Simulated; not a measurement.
**Nudged elastic band run: Cl4H2SZr**

Input:

```yaml
crystal:
  periodic: [false, false, false]
  atoms:
    - { symbol: Zr, position_ang: [0.02406, -0.026495, -0.040224] }
    - { symbol: Cl, position_ang: [0.329682, -0.455556, 2.274401] }
    - { symbol: Cl, position_ang: [2.259536, 0.08141, -0.769294] }
    - { symbol: Cl, position_ang: [-0.711217, 2.162986, -0.588673] }
    - { symbol: Cl, position_ang: [-0.75733, -1.859581, -1.330955] }
    - { symbol: S, position_ang: [-2.947938, -0.145068, 0.768263] }
    - { symbol: H, position_ang: [-2.98845, -1.282111, 1.467171] }
    - { symbol: H, position_ang: [-2.967743, 0.651615, 1.839713] }
basis:
  gaussian: { orbitals: def2-SVP }
hamiltonian:
  xc: hf
neb:
  order_check: false
  images: 5
  f_tol: 0.05
  max_iterations: 60
  final_atoms:
    - { symbol: Zr, position_ang: [-0.65016597, -0.15439466, -0.3778043] }
    - { symbol: Cl, position_ang: [-0.62024499, 1.58469914, 2.45605773] }
    - { symbol: Cl, position_ang: [1.41109127, -0.87849608, 0.52910576] }
    - { symbol: Cl, position_ang: [-0.65348013, 2.09947149, -1.08883116] }
    - { symbol: Cl, position_ang: [-0.92091306, -1.42855749, -2.33393546] }
    - { symbol: S, position_ang: [-2.60263688, -0.85991812, 0.95707876] }
    - { symbol: H, position_ang: [-2.94672768, -1.88544806, 0.16902839] }
    - { symbol: H, position_ang: [-0.77632255, 0.64984378, 3.30970228] }
  initial_path:
    images:
      - { positions_ang: [[0.02406, -0.026495, -0.040224], [0.329682, -0.455556, 2.274401], [2.259536, 0.08141, -0.769294], [-0.711217, 2.162986, -0.588673], [-0.75733, -1.859581, -1.330955], [-2.947938, -0.145068, 0.768263], [-2.98845, -1.282111, 1.467171], [-2.967743, 0.651615, 1.839713]] }
      - { positions_ang: [[0.01368211, -0.00606322, -0.02859795], [0.22619181, -0.31628846, 2.47080617], [2.29331078, 0.0920775, -0.80104802], [-0.89096912, 2.13612099, -0.65300719], [-0.88890883, -1.91561885, -1.1828093], [-2.86614367, -0.11445965, 0.81755812], [-3.14039203, -1.16265317, 1.01432846], [-2.50617105, 0.41408486, 1.9831717]] }
      - { positions_ang: [[0.00330422, 0.01436857, -0.01697189], [0.12270163, -0.17702093, 2.66721135], [2.32708556, 0.102745, -0.83280205], [-1.07072125, 2.10925598, -0.71734137], [-1.02048766, -1.9716567, -1.03466359], [-2.78434934, -0.0838513, 0.86685324], [-3.29233406, -1.04319534, 0.56148591], [-2.04459911, 0.17655472, 2.12663041]] }
      - { positions_ang: [[-0.00707367, 0.03480035, -0.00534584], [0.01921144, -0.03775339, 2.86361652], [2.36086034, 0.11341249, -0.86455607], [-1.25047337, 2.08239096, -0.78167556], [-1.15206648, -2.02769455, -0.88651789], [-2.70255502, -0.05324296, 0.91614836], [-3.44427608, -0.9237375, 0.10864337], [-1.58302716, -0.06097541, 2.27008911]] }
      - { positions_ang: [[-0.22143777, -0.02826465, -0.12949866], [-0.1939407, 0.50306412, 2.72776359], [2.04427065, -0.2172237, -0.40000213], [-1.05147562, 2.08808447, -0.88406076], [-1.07501534, -1.8279822, -1.36899041], [-2.66924897, -0.32213468, 0.92979183], [-3.27842662, -1.24430769, 0.12877171], [-1.31412562, 0.17596432, 2.61662683]] }
      - { positions_ang: [[-0.43580187, -0.09132965, -0.25365148], [-0.40709285, 1.04388163, 2.59191066], [1.72768096, -0.54785989, 0.06455182], [-0.85247788, 2.09377798, -0.98644596], [-0.9979642, -1.62826984, -1.85146293], [-2.63594293, -0.5910264, 0.9434353], [-3.11257715, -1.56487787, 0.14890005], [-1.04522409, 0.41290405, 2.96316455]] }
      - { positions_ang: [[-0.65016597, -0.15439466, -0.3778043], [-0.62024499, 1.58469914, 2.45605773], [1.41109127, -0.87849608, 0.52910576], [-0.65348013, 2.09947149, -1.08883116], [-0.92091306, -1.42855749, -2.33393546], [-2.60263688, -0.85991812, 0.95707876], [-2.94672768, -1.88544806, 0.16902839], [-0.77632255, 0.64984378, 3.30970228]] }
```

Launched with:

```bash
$ dft run input.yaml --threads 4 --pin off --max-ram 5120MiB --backend cpu --events-out ev --progress --plain --runs-dir out
```

Output, in part (warnings, iteration lines, the closing report on the highest movable image, with atoms numbered from 0):

```
NEB end point (image 0): max|allowed force component| = 9.963e-4 eV/Å (the criterion of neb.relax_end_points is 1.000e-2)
NEB end point (image 6): max|allowed force component| = 1.397e-2 eV/Å (the criterion of neb.relax_end_points is 1.000e-2)
NEB iter   1: max|band force component| = 1.790e1 eV/Å  barrier→ = 4.6106 eV  barrier← = 3.6116 eV  Δτ_max = 0.2000 Å  (211 SCF iters)
NEB iter   2: max|band force component| = 5.667e0 eV/Å  barrier→ = 2.8442 eV  barrier← = 1.8452 eV  Δτ_max = 0.2000 Å  (157 SCF iters)
NEB iter   3: max|band force component| = 2.645e0 eV/Å  barrier→ = 2.2822 eV  barrier← = 1.2832 eV  Δτ_max = 0.2000 Å  (167 SCF iters)
NEB iter   4: max|band force component| = 9.917e-1 eV/Å  barrier→ = 2.0306 eV  barrier← = 1.0316 eV  Δτ_max = 0.2000 Å  (162 SCF iters)
NEB iter   5: max|band force component| = 6.491e-1 eV/Å  barrier→ = 1.8898 eV  barrier← = 0.8908 eV  Δτ_max = 0.1966 Å  (152 SCF iters)
NEB iter   6: max|band force component| = 4.713e-1 eV/Å  barrier→ = 1.7990 eV  barrier← = 0.8000 eV  CI = image 3  Δτ_max = 0.2000 Å  (144 SCF iters)
NEB iter   7: max|band force component| = 1.862e1 eV/Å  barrier→ = 4.6620 eV  barrier← = 3.6630 eV  CI = image 5  Δτ_max = 0.1006 Å  (142 SCF iters)
NEB iter   8: max|band force component| = 1.696e1 eV/Å  barrier→ = 3.9966 eV  barrier← = 2.9976 eV  CI = image 5  Δτ_max = 0.1998 Å  (137 SCF iters)
NEB iter   9: max|band force component| = 1.309e1 eV/Å  barrier→ = 2.8889 eV  barrier← = 1.8900 eV  CI = image 5  Δτ_max = 0.2000 Å  (159 SCF iters)
NEB iter  10: max|band force component| = 7.336e0 eV/Å  barrier→ = 1.9263 eV  barrier← = 0.9273 eV  CI = image 5  Δτ_max = 0.1998 Å  (155 SCF iters)
NEB iter  11: max|band force component| = 6.270e0 eV/Å  barrier→ = 1.8442 eV  barrier← = 0.8452 eV  CI = image 5  Δτ_max = 0.1976 Å  (148 SCF iters)
NEB iter  12: max|band force component| = 5.464e0 eV/Å  barrier→ = 1.7480 eV  barrier← = 0.7490 eV  CI = image 5  Δτ_max = 0.1983 Å  (160 SCF iters)
NEB iter  13: max|band force component| = 4.868e0 eV/Å  barrier→ = 1.6589 eV  barrier← = 0.6599 eV  CI = image 5  Δτ_max = 0.2000 Å  (156 SCF iters)
NEB iter  14: max|band force component| = 4.849e0 eV/Å  barrier→ = 1.5419 eV  barrier← = 0.5429 eV  CI = image 5  Δτ_max = 0.1996 Å  (155 SCF iters)
NEB iter  15: max|band force component| = 3.829e0 eV/Å  barrier→ = 1.3720 eV  barrier← = 0.3730 eV  CI = image 5  Δτ_max = 0.2000 Å  (159 SCF iters)
NEB iter  16: max|band force component| = 3.215e0 eV/Å  barrier→ = 1.3217 eV  barrier← = 0.3227 eV  CI = image 5  Δτ_max = 0.1982 Å  (156 SCF iters)
NEB iter  17: max|band force component| = 2.406e0 eV/Å  barrier→ = 1.2355 eV  barrier← = 0.2366 eV  CI = image 5  Δτ_max = 0.1971 Å  (145 SCF iters)
NEB iter  18: max|band force component| = 1.715e0 eV/Å  barrier→ = 1.1636 eV  barrier← = 0.1647 eV  CI = image 5  Δτ_max = 0.2000 Å  (150 SCF iters)
NEB iter  19: max|band force component| = 2.926e0 eV/Å  barrier→ = 1.2651 eV  barrier← = 0.2661 eV  CI = image 2  Δτ_max = 0.2000 Å  (157 SCF iters)
NEB iter  20: max|band force component| = 2.843e0 eV/Å  barrier→ = 1.4379 eV  barrier← = 0.4389 eV  CI = image 2  Δτ_max = 0.2000 Å  (157 SCF iters)
NEB iter  21: max|band force component| = 2.096e0 eV/Å  barrier→ = 1.5428 eV  barrier← = 0.5438 eV  CI = image 2  Δτ_max = 0.2000 Å  (150 SCF iters)
NEB iter  22: max|band force component| = 1.688e0 eV/Å  barrier→ = 1.7590 eV  barrier← = 0.7600 eV  CI = image 2  Δτ_max = 0.1992 Å  (156 SCF iters)
NEB iter  23: max|band force component| = 1.203e0 eV/Å  barrier→ = 1.7676 eV  barrier← = 0.7686 eV  CI = image 2  Δτ_max = 0.1992 Å  (151 SCF iters)
NEB iter  24: max|band force component| = 2.462e-1 eV/Å  barrier→ = 1.7048 eV  barrier← = 0.7058 eV  CI = image 2  Δτ_max = 0.1990 Å  (152 SCF iters)
NEB iter  25: max|band force component| = 2.554e-1 eV/Å  barrier→ = 1.6892 eV  barrier← = 0.6902 eV  CI = image 2  Δτ_max = 0.0983 Å  (156 SCF iters)
NEB iter  26: max|band force component| = 1.587e-1 eV/Å  barrier→ = 1.6865 eV  barrier← = 0.6875 eV  CI = image 2  Δτ_max = 0.0989 Å  (139 SCF iters)
NEB iter  27: max|band force component| = 1.700e-1 eV/Å  barrier→ = 1.6787 eV  barrier← = 0.6797 eV  CI = image 2  Δτ_max = 0.0502 Å  (140 SCF iters)
NEB iter  28: max|band force component| = 1.871e-1 eV/Å  barrier→ = 1.6760 eV  barrier← = 0.6770 eV  CI = image 2  Δτ_max = 0.0251 Å  (142 SCF iters)
NEB iter  29: max|band force component| = 1.078e-1 eV/Å  barrier→ = 1.6746 eV  barrier← = 0.6756 eV  CI = image 2  Δτ_max = 0.0250 Å  (143 SCF iters)
NEB iter  30: max|band force component| = 4.107e-2 eV/Å  barrier→ = 1.6734 eV  barrier← = 0.6744 eV  CI = image 2  Δτ_max = 0.0383 Å  (267 SCF iters)
NEB iter  31: max|band force component| = 5.127e-2 eV/Å  barrier→ = 1.6722 eV  barrier← = 0.6732 eV  CI = image 2  Δτ_max = 0.0500 Å  (28 SCF iters)
NEB iter  32: max|band force component| = 5.520e-2 eV/Å  barrier→ = 1.6721 eV  barrier← = 0.6731 eV  CI = image 2  Δτ_max = 0.0250 Å  (144 SCF iters)
NEB iter  33: max|band force component| = 4.216e-2 eV/Å  barrier→ = 1.6716 eV  barrier← = 0.6726 eV  CI = image 2  Δτ_max = 0.0000 Å  (297 SCF iters)
Total energy: -62118.24486549 eV, -2282.8033935482 hartree
Atom 0 at    -0.497163     0.128453    -0.212073 Å, force     0.007790    -0.005804     0.007581 eV/Å
Atom 1 at    -0.377990     0.885060     2.429624 Å, force     0.011392     0.010162     0.001275 eV/Å
Atom 2 at     1.596901    -0.908430     0.092887 Å, force    -0.010190     0.002294     0.003847 eV/Å
Atom 3 at    -0.425034     2.349386    -0.961807 Å, force     0.003754     0.003192     0.002507 eV/Å
Atom 4 at    -1.174795    -1.039215    -2.144244 Å, force    -0.007475     0.004016    -0.000278 eV/Å
Atom 5 at    -2.740487    -0.558532     1.057004 Å, force     0.018342    -0.017168     0.016986 eV/Å
Atom 6 at    -2.482325    -1.867636     1.175024 Å, force    -0.000908     0.015700     0.001594 eV/Å
Atom 7 at    -1.658507     0.138115     2.183987 Å, force    -0.022705    -0.012391    -0.033511 eV/Å
Dipole moment:    -0.280817    -0.249888     0.351388 e Å
```

It converged. The band force fell under the threshold earlier too, but the program's further tests of the path sent the band on. Neighbouring images differ by up to 1.4 eV, so the band resolves the path poorly. A vibrational analysis at the climbing image gives one clearly imaginary mode, 1196i cm⁻¹: a first-order saddle point. The orbitals stay closed-shell, which can raise the energy where a bond breaks towards radicals; this wasn't checked here.

Final band (atoms are numbered from 1 in the order of the input):

```
image  path coordinate (Å)  energy (kJ/mol)  Zr1–Cl2 (Å)  S6–H8 (Å)  Cl2–H8 (Å)
    0                 0.00              0.0         2.37       1.34        3.51
    1                 1.73             22.4         2.41       1.33        2.78
    2                 3.46            161.3         2.75       1.71        1.50
    3                 4.31            115.0         3.21       2.44        1.28
    4                 5.15            100.2         3.98       2.90        1.27
    5                 6.00             98.7         3.92       3.39        1.27
    6                 6.84             96.4         3.33       3.34        1.28
```

Time of the run: 4 min on 4 threads of Arm Neoverse V2, on a shared host, peak memory 0.38 GiB.
